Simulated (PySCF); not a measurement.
The scaffold CF3-X carries different groups X. Gas-phase values, no solvent. Strings in code marks are SMILES.

The four lowest singlet excitations (Tamm–Dancoff). Calculation: ωB97X-D3(BJ)/def2-TZVP // B3LYP-D3(BJ)/def2-TZVP in PySCF. Excitations are Tamm–Dancoff values on a coarser integration grid. The basis has no diffuse functions, so Rydberg states are missing or too high.

```csv
state,energy (eV),wavelength (nm),oscillator strength
S1,9.30,133,0.000
S2,9.30,133,0.000
S3,9.48,131,0.066
S4,9.70,128,0.018
```

### Question
Which member gives these states?
A. `OC(F)(F)F`
B. `F[C](F)(F)[GeH3]`
C. `FC(F)(F)Br`
D. `FC(F)(F)Cl`

### Answer
B, `F[C](F)(F)[GeH3]`
